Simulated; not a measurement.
Zr+, 39 electrons, occupied as [Kr] 4d2 5s1. Calculated with a radial shooting solver on a logarithmic mesh with Libxc functionals: scalar-relativistic Kohn-Sham, Wu-Cohen GGA, spin-polarised, spherical densities, finite nucleus; open shells are filled with parallel spins first (spin-orbit coupling, left out, can overturn this in heavy ions); Fermi nuclear charge, rms radius 4.2694 fm.

Local quantities along the radius. ELF = 1/(1 + alpha^2) is the electron localisation function; alpha = (tau - tau_W)/tau_unif compares the Pauli kinetic energy density with that of the uniform gas (summed over spins); r v_xc is r times the local exchange-correlation potential of spin up (hartree bohr); -r V(r) is the screened charge that the Kohn-Sham potential of spin up presents (atomic units); s = |grad rho|/(2 (3 pi^2)^(1/3) rho^(4/3)) is the reduced gradient. tau is taken from the large components.

r (bohr),ELF,alpha,r v_xc,-r V(r),s
0.001449,1.000,0.02096,-0.08976,39.78,0.6074
0.001673,1.000,0.02099,-0.09651,39.73,0.5785
0.001932,1.000,0.02117,-0.1044,39.69,0.5541
0.002231,1.000,0.02149,-0.1135,39.63,0.5339
0.002577,1.000,0.02199,-0.1240,39.57,0.5173
0.002976,0.999,0.02269,-0.1360,39.49,0.5041
0.003437,0.999,0.02363,-0.1496,39.41,0.4940
0.003969,0.999,0.02485,-0.1649,39.31,0.4869
0.004584,0.999,0.02643,-0.1820,39.20,0.4825
0.005294,0.999,0.02846,-0.2010,39.07,0.4808
0.006114,0.999,0.03108,-0.2220,38.92,0.4819
0.007061,0.999,0.03447,-0.2449,38.75,0.4858
0.008154,0.998,0.03892,-0.2697,38.55,0.4926
0.009417,0.998,0.04483,-0.2962,38.32,0.5026
0.01088,0.997,0.05282,-0.3241,38.07,0.5161
0.01246,0.996,0.06314,-0.3514,37.79,0.5322
0.01439,0.994,0.07843,-0.3808,37.46,0.5534
0.01662,0.990,0.1006,-0.4099,37.08,0.5792
0.01919,0.982,0.1336,-0.4378,36.66,0.6097
0.02217,0.967,0.1842,-0.4637,36.18,0.6445
0.0256,0.935,0.2636,-0.4866,35.65,0.6819
0.02956,0.868,0.3892,-0.5060,35.06,0.7174
0.03414,0.745,0.5849,-0.5218,34.40,0.7414
0.03943,0.571,0.8673,-0.5350,33.67,0.7376
0.04554,0.408,1.205,-0.5474,32.87,0.6856
0.05259,0.317,1.467,-0.5606,31.99,0.5777
0.06074,0.313,1.481,-0.5822,31.02,0.4418
0.07014,0.393,1.244,-0.6302,29.99,0.3333
0.08101,0.533,0.9353,-0.7026,28.88,0.2883
0.09355,0.672,0.6991,-0.7761,27.70,0.3032
0.108,0.755,0.5689,-0.8347,26.42,0.3581
0.1248,0.775,0.5387,-0.8711,25.05,0.4354
0.1441,0.722,0.6198,-0.8834,23.62,0.5198
0.1664,0.574,0.8623,-0.8759,22.12,0.5835
0.1922,0.376,1.288,-0.8590,20.57,0.5706
0.222,0.275,1.624,-0.8480,18.96,0.4373
0.2563,0.325,1.440,-0.9001,17.35,0.2706
0.2961,0.503,0.9946,-1.016,15.77,0.2072
0.3419,0.679,0.6868,-1.118,14.19,0.2502
0.3949,0.766,0.5523,-1.177,12.65,0.3480
0.456,0.774,0.5402,-1.178,11.19,0.4761
0.5267,0.700,0.6539,-1.124,9.853,0.6275
0.6082,0.506,0.9877,-1.036,8.643,0.7750
0.7024,0.270,1.643,-0.9423,7.543,0.8106
0.8112,0.197,2.019,-0.8836,6.548,0.6166
0.9369,0.337,1.404,-0.9374,5.713,0.3997
1.082,0.624,0.7769,-1.026,4.975,0.3821
1.24,0.766,0.5531,-1.069,4.325,0.4861
1.432,0.768,0.5504,-1.065,3.710,0.6480
1.653,0.664,0.7110,-1.024,3.192,0.8349
1.909,0.483,1.034,-0.9604,2.772,1.020
2.205,0.330,1.425,-0.8928,2.442,1.146
2.547,0.286,1.579,-0.8438,2.201,1.175
2.941,0.336,1.404,-0.8137,2.032,1.209
3.397,0.422,1.171,-0.7717,1.893,1.394
3.923,0.470,1.063,-0.6937,1.754,1.823
4.53,0.439,1.129,-0.5330,1.559,2.577
5.232,0.333,1.416,-0.4285,1.438,3.778
6.042,0.187,2.086,-0.4370,1.440,5.896
6.978,0.068,3.700,-0.3689,1.370,10.08
8.059,0.015,8.127,-0.2505,1.251,18.90
9.307,0.002,22.56,-0.1463,1.146,39.11

On this mesh the ELF has minima near r = 0.061, 0.22, 0.81, 2.5 bohr, which separate the shells, and maxima near 0.12 (0.78), 0.46 (0.77), 1.4 (0.77), 3.9 (0.47).

Self-consistent cycle (total energy in hartree, residual of the potential): 1: -3595.630569, 4e+00; 2: -3597.184304, 2e+00; 3: -3597.665408, 4e-01; 4: -3597.680124, 1e-01; 5: -3597.681574, 1e-02; 6: -3597.681394, 1e-03; 7: -3597.681392, 1e-04; 8: -3597.681393, 1e-04; 9: -3597.681393, 6e-05; 10: -3597.681393, 3e-05; 11: -3597.681392, 9e-07; 12: -3597.681392, 6e-08; 13: -3597.681392, 2e-08; 14: -3597.681392, 9e-09; 15: -3597.681392, 7e-09.

The calculation behind this needed 0.19 s (wall time) on one thread (processor not recorded).
